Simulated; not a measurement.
Species: the rutherfordium ion Rf+. Configuration: [Rn] 5f14 6d1 7s2 (the NIST ground configuration).

Method: scalar-relativistic Kohn-Sham, r2SCAN, spin-polarised, spherical densities, finite nucleus; open shells are filled with parallel spins first (spin-orbit coupling, left out, can overturn this in heavy ions); meta-GGA in the generalised Kohn-Sham scheme; Fermi nuclear charge, rms radius 5.95 fm (estimated from 0.836 A^(1/3) + 0.57 fm); hard spherical wall at 10 bohr; computed with a radial shooting solver on a logarithmic mesh with Libxc functionals.

Energy parts (eV):
| part | energy |
|---|---|
| total | -1046697.50 |
| kinetic | 1309241.04 |
| electron-nucleus | -2720833.38 |
| Hartree | 381012.63 |
| exchange-correlation | -16117.79 |

Orbitals (lengths in bohr, moments of r in powers of bohr; <r^-3> diverges for s and p1/2; r(max) is where P^2 peaks):
orbital  occ.  eigenvalue (eV)      <r>   <r^-3>    r(max)       <r^4>
1s up       1        -157817.2  0.01124        -  0.006350   9.869e-08
1s down     1        -157817.2  0.01124        -  0.006350   9.869e-08
2s up       1        -31060.71  0.04711        -   0.03946  0.00001262
2s down     1        -31060.68  0.04711        -   0.03946  0.00001262
2p up       3        -24472.73  0.04576    81720   0.03520  0.00001339
2p down     3        -24472.71  0.04576    81720   0.03520  0.00001339
3s up       1        -8163.562   0.1221        -    0.1129   0.0004442
3s down     1        -8163.566   0.1221        -    0.1129   0.0004442
3p up       3        -6378.784   0.1294    20870    0.1190   0.0005949
3p down     3        -6378.788   0.1294    20870    0.1190   0.0005949
3d up       5        -5115.384   0.1187     2027   0.09809   0.0004709
3d down     5        -5115.375   0.1187     2027   0.09809   0.0004709
4s up       1        -2240.219   0.2614        -    0.2502    0.008461
4s down     1        -2240.207   0.2614        -    0.2502    0.008461
4p up       3        -1659.196   0.2872     5852    0.2737     0.01269
4p down     3        -1659.188   0.2872     5852    0.2737     0.01269
4d up       5        -1175.279   0.2967    530.7    0.2762     0.01554
4d down     5        -1175.267   0.2967    530.7    0.2762     0.01554
4f up       7        -699.5083   0.2851    123.2    0.2353     0.01516
4f down     7        -699.4977   0.2851    123.2    0.2353     0.01516
5s up       1        -537.9867   0.5272        -    0.5064      0.1342
5s down     1        -537.9497   0.5272        -    0.5064      0.1342
5p up       3        -350.7196   0.6008     1540    0.5701      0.2324
5p down     3        -350.6963   0.6009     1539    0.5701      0.2324
5d up       5        -181.3549   0.6887    119.6    0.6317      0.4333
5d down     5        -181.3426   0.6886    119.6    0.6318      0.4330
5f up       7         -26.4572   0.9394    16.40    0.7401       2.281
5f down     7         -26.3439   0.9354    16.48    0.7399       2.212
6s up       1         -87.3321    1.145        -     1.050       3.096
6s down     1         -87.1434    1.143        -     1.049       3.056
6p up       3         -43.0187    1.455    240.3     1.282       8.638
6p down     3         -42.4979    1.448    244.1     1.278       8.468
6d up       1          -9.6664    2.421    7.490     1.866       84.64
6d down     0          -8.8293    2.436    7.526     1.858       88.15
6f up       0           1.0393    5.873  0.08809     6.189        1706
6f down     0           3.3100    5.028   0.1805     4.762        1005
7s up       1         -12.8615    3.018        -     2.659       153.2
7s down     1         -12.2555    3.078        -     2.694       167.3
7p up       0          -6.2115    4.076    24.81     3.605       493.7
7p down     0          -5.7329    3.988    25.22     3.572       438.0
7d up       0          -0.5274    5.823    1.615     6.196        1750
7d down     0           1.4842    5.088    2.747     5.226        1165

The highest occupied level is 6d up at -9.666 eV. The pressure on the wall is 0.00214 GPa. Summed over all electrons, <r^2> = 71.50 bohr^2, which gives a Langevin (diamagnetic) susceptibility term of -56.6 x 10^-6 cm^3/mol. The electron density at the nucleus is 1.95e+07 e/bohr^3 (large components only).

Time and hardware: the run behind this took 0.45 s (wall time) on one thread (processor not recorded).
